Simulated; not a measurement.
Fractional charge and spin in the 6p shell of astatine: the spin-up occupation runs from 2 to 3 and the spin-down occupation from 2 to 3; the fullest corner is At-, [Hg] 6p(up 3, down 3). Method: scalar-relativistic Kohn-Sham, PBE, spin-polarised, spherical densities, point nucleus; computed with a radial shooting solver on a logarithmic mesh with Libxc functionals. Energy (eV) minus the two flat planes that join the four corners (they meet along the diagonal where the two added fractions sum to one electron); zero is where a piecewise linear energy would lie.

| down \ up | 2 | 2.25 | 2.5 | 2.75 | 3 |
|---|---|---|---|---|---|
| 2 | 0.000 | -0.712 | -0.942 | -0.700 | 0.000 |
| 2.25 | -0.712 | -0.903 | -0.624 | 0.109 | -0.604 |
| 2.5 | -0.942 | -0.624 | 0.146 | -0.534 | -0.791 |
| 2.75 | -0.700 | 0.109 | -0.534 | -0.758 | -0.582 |
| 3 | 0.000 | -0.604 | -0.791 | -0.582 | 0.000 |

Corners above the fullest one (they belong to At and the next ion): (up 3, down 2) 3.081 eV, (up 2, down 3) 3.081 eV, (up 2, down 2) 13.711 eV. With half an added electron in each spin the energy lies 0.146 eV from the planes, and with half an added electron in spin up alone -0.942 eV. The planes are only a guide here: the flat-plane condition holds for ground states with one frontier orbital, while this shell is degenerate and averaged over m.

Timing: 15 timed runs behind this took 0.45 to 6.5 s of wall time each (median 0.49 s), on one thread (processor not recorded).
